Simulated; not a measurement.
Program: an electronic-structure code. Geometries: PBE0-D4/def2-TZVP. ΔE: electronic, gas phase. CBS: MP2 limit from def2 TZ/QZ plus the TZ coupled-cluster correction, frozen cores. This one scheme is used for every species. DFT in def2-TZVPP. HSE06 is defined as in plane-wave codes. For Ga, Se outer-core shells are correlated without core-valence functions, which leaves a few kJ/mol of doubt a bond. Scalar relativity is left out up to krypton. One conformer a species, not always the lowest.

Reaction (ligand exchange at a Ga–Se bond): `C[Se][Ga]([F])[F]` + `N=C=O` → `O=C=[N][Ga]([F])[F]` + `C[SeH]`

`C[Se][Ga]([F])[F]`:

```xyz
8

C    -1.142    0.153   -0.887
Se   -0.887   -0.863    0.775
Ga    1.284   -0.262    1.141
F     2.135    0.775    0.023
F     2.240   -0.773    2.501
H    -0.381   -0.110   -1.617
H    -2.123   -0.141   -1.254
H    -1.126    1.220   -0.683
```

`N=C=O`:

```xyz
4

N    -0.307    0.537   -0.452
C     0.278   -0.099    0.393
O     0.880   -0.586    1.258
H    -0.851    0.147   -1.200
```

`O=C=[N][Ga]([F])[F]`:

```xyz
6

O    -0.284    2.084   -1.877
C    -0.185    1.073   -1.317
N    -0.088   -0.017   -0.812
Ga    0.117   -0.781    0.802
F     0.238    0.140    2.261
F     0.201   -2.499    0.943
```

`C[SeH]`:

Z-matrix (Å, degrees):
```
C
Se 1 1.949
H 1 1.088 2 110.6
H 1 1.087 2 110.6 3 -123.3
H 1 1.089 2 106.0 3 118.4
H 2 1.468 1 95.4 3 61.7
```

Problem. Is it downhill or uphill in electronic energy at CCSD(T)/CBS, and by how much? (Best estimate.)

Solution. Computed: Uphill: ΔE = +39.1 kJ/mol.

Problem. What do these levels give: PBE-D4, BLYP-D4, BHLYP-D4, PBE, r2SCANh, HSE06, MP2/def2-SVP, CCSD/def2-SVP, MP2/def2-TZVPP, CCSD/def2-TZVPP, SCS-MP2/def2-QZVPP, HF/CBS(def2)? (Best estimate.)

Solution. The calculation gave: PBE-D4 53.0, BLYP-D4 49.6, BHLYP-D4 36.9, PBE 51.1, r2SCANh 42.9, HSE06 43.5, MP2/def2-SVP 22.0, CCSD/def2-SVP 19.5, MP2/def2-TZVPP 31.3, CCSD/def2-TZVPP 27.1, SCS-MP2/def2-QZVPP 30.6, HF/CBS(def2) 14.1 kJ/mol.

Largest T1 diagnostic among the species: 0.018.

The D4 term adds +3.1 kJ/mol with B3LYP and +1.7 kJ/mol with PBE0; it sums over pairs of atoms, weighted by their polarisabilities, and B3LYP, whose exchange is more repulsive, gets the larger term. From r2SCAN to r2SCAN0 (25 % exact exchange), in def2-TZVPP and without D4, ΔE moves by −4.8 kJ/mol. In def2-TZVPP, CCSD(T) changes the Hartree–Fock value by +14.3 kJ/mol (the triples alone add +3.2 kJ/mol) and MP2 changes it by +15.4 kJ/mol.

B3LYP here is the variant with VWN-RPA as its local correlation; programs differ in this.

Wall-clock times of runs on species here (4 to 8 atoms): BLYP-D4/def2-TZVPP single point (4 runs), 0.95 to 2.8 s each on 2 to 4 threads; PBE0-D4/def2-TZVPP single point (4 runs), 1.1 to 4.6 s each on 2 to 4 threads; CCSD(T)/def2-SVP single point (4 runs), 0.55 to 17 s each on 2 to 4 threads; MP2/def2-QZVPP single point (3 runs), 9.5 to 27 s each on 2 to 4 threads; CCSD(T)/def2-QZVPP single point, 28 s on 2 threads; CCSD(T)/def2-TZVPP single point (4 runs), 3.2 s to 5 min each on 2 to 4 threads. The processor was Arm Neoverse V1 (where recorded). Some hosts were shared with other jobs. The program was a development build.
